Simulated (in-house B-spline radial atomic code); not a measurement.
Inner levels of francium as electrons are removed. A shift is the extra binding of the orbital against the neutral atom ([Rn] 7s1). The density at the nucleus is averaged over the nuclear charge. Computed with a radial B-spline atomic code at the basis-set limit: Dirac-Hartree-Fock, average of the configuration, finite nuclei.

```tsv
ion	configuration	shift of 4s1/2 (eV)	shift of 2p1/2 (eV)	shift of 2p3/2 (eV)	radius of 4s1/2 (bohr)	radius of 2p1/2 (bohr)	radius of 2p3/2 (bohr)	Σ<r²> (bohr²)	change of density at nucleus (bohr⁻³)
Fr43+	[Kr] 4d8	1704.6	1948.2	1948.85	0.32694	0.050178	0.059688	2.6249	-692.74
Fr44+	[Kr] 4d7	?	?	?	?	?	?	?	?
Fr45+	[Kr] 4d6	1837.71	2131.17	2130.65	0.32449	0.050165	0.059667	2.3163	677.4
Fr46+	[Kr] 4d5	?	?	?	?	?	?	?	?
Fr47+	[Kr] 4d4	1973.04	2318.79	2317.01	0.32205	0.050151	0.059645	2.0218	2103.4
Fr48+	[Kr] 4d3	2041.54	2414.34	2411.9	0.32084	0.050144	0.059633	1.8795	2837.24
Fr49+	[Kr] 4d2	2110.59	2511.05	2507.93	0.31963	0.050136	0.059621	1.7405	3585.31
```

(1) Fill in the row of Fr44+.

(2) Fill in the row of Fr46+.

## Answers

(1) shift of 4s1/2 (eV): 1770.87; shift of 2p1/2 (eV): 2039.1; shift of 2p3/2 (eV): 2039.18; radius of 4s1/2 (bohr): 0.32571; radius of 2p1/2 (bohr): 0.050172; radius of 2p3/2 (bohr): 0.059678; Σ<r²> (bohr²): 2.4688; change of density at nucleus (bohr⁻³): -14.56.

(2) shift of 4s1/2 (eV): 1905.1; shift of 2p1/2 (eV): 2224.39; shift of 2p3/2 (eV): 2223.26; radius of 4s1/2 (bohr): 0.32327; radius of 2p1/2 (bohr): 0.050158; radius of 2p3/2 (bohr): 0.059656; Σ<r²> (bohr²): 2.1673; change of density at nucleus (bohr⁻³): 1383.39.

Timing: 8 timed runs behind this needed 0.62 to 1.9 s of wall time each (median 0.7 s), on one thread (processor not recorded).
